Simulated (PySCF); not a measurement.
Structure problem from calculated spectra and properties.

Formula: C2H8O2Si.

| Item | Value |
| --- | --- |
| Triplet | lowest triplet excitation (Tamm–Dancoff): 6.92 eV [TDA CAM-B3LYP/def2-SVPD] |
| NMR, other nuclei | isotropic shieldings of nuclei other than C and H, by class: 273 (1 O), 299 (1 O), 389 (1 Si) ppm [GIAO PBE0/pcSseg-1] |
| UV, strongest line | among the 8 lowest singlet transitions: S5 at 8.34 eV (149 nm, f = 0.067) [TDDFT CAM-B3LYP/def2-SVPD] |
| Dipole | 0.95 D [CAM-B3LYP/def2-SVPD] |
| 13C NMR | chemical shifts (computed TMS as zero) by class: 94.9 (1 C), 56.8 (1 C) ppm [GIAO PBE0/pcSseg-1] |
| XPS | Si2p3/2 107.4, C1s 292.1, C1s 293.8, O1s 538.2, O1s 538.5, Si1s 1847.2 eV [ΔSCF SCAN, pcX-2 on the ionised atom, pcseg-1 elsewhere, spin-free X2C, 2p3/2 from a spin–orbit splitting computed afterwards within the 2p shell] |
| Rotational structure | rotational constants A, B, C: 13.080, 1.791, 1.693 GHz [GFN2-xTB] |
| UV, first state | lowest singlet excitation: 7.23 eV (171 nm, f = 0.001) [TDDFT CAM-B3LYP/def2-SVPD] |

Electronic properties: PySCF, gas phase, density fitting. Levels stand in brackets. One conformer (not necessarily the lowest) at the GFN2-xTB geometry, without solvent, vibrations or thermal averaging. GFN2-xTB frequencies show an imaginary mode (45i cm⁻¹), so this geometry is no minimum at that level. NMR classes are plain means over equivalent atoms (diastereotopic ones count apart unless rotation or inversion swaps them), as if these changed places fast.

Task: Propose a structure and show how it fits.

Result: Numbering: `[CH3:1][O:2][CH2:3][O:4][SiH3:5]`. Its formula, C2H8O2Si, gives 0 degrees of unsaturation, so no ring and no π bond. 2 carbons fall into 2 classes; from least to most shielded: sp3 carbon bearing two oxygens [C3] (94.9 ppm), methoxy carbon [C1] (56.8 ppm). The other shieldings belong to: 273 ppm, ether oxygen [O2]; 299 ppm, silyl ether oxygen [O4]; 389 ppm, oxygen-bound silicon [Si5]. The core levels belong to: Si2p3/2 107.4 eV, oxygen-bound silicon [Si5]; C1s 292.1 eV, methoxy carbon [C1]; C1s 293.8 eV, sp3 carbon bearing two oxygens [C3]; O1s 538.2 eV, silyl ether oxygen [O4]; O1s 538.5 eV, ether oxygen [O2]; Si1s 1847.2 eV, oxygen-bound silicon [Si5]. The optimised geometry has point group C1 and is an asymmetric top. Structure: `COCO[SiH3]`. Computed isomers that give other values at the same levels: `C[Si](C)(O)O` (rotational constant A: 3.635 GHz; this holds for the one conformer computed); `CO[SiH2]OC` (13C chemical shifts (computed TMS as zero) by class: 51.6 (2 C) ppm). The assignments are read from this structure; whether some other isomer fits the data as well wasn't checked.

Conformer computed: `[CH3:1][O:2][CH2:3][O:4][SiH3:5]`: C1–O2–C3–O4 -65°, O2–C3–O4–Si5 -134°.

Timing: 5 timed runs behind this (inputs of 13 atoms) took 7.8 s to 1.7 min of wall time each (median 14 s), on one thread of AMD EPYC 9R45 or Arm Neoverse N1 (where recorded). For example: PBE0/pcSseg-1 NMR shielding (2 runs), 7.8 to 10 s each; TDDFT CAM-B3LYP/def2-SVPD, 49 s. Each time covers all that its run computed. Some hosts were shared with other jobs.
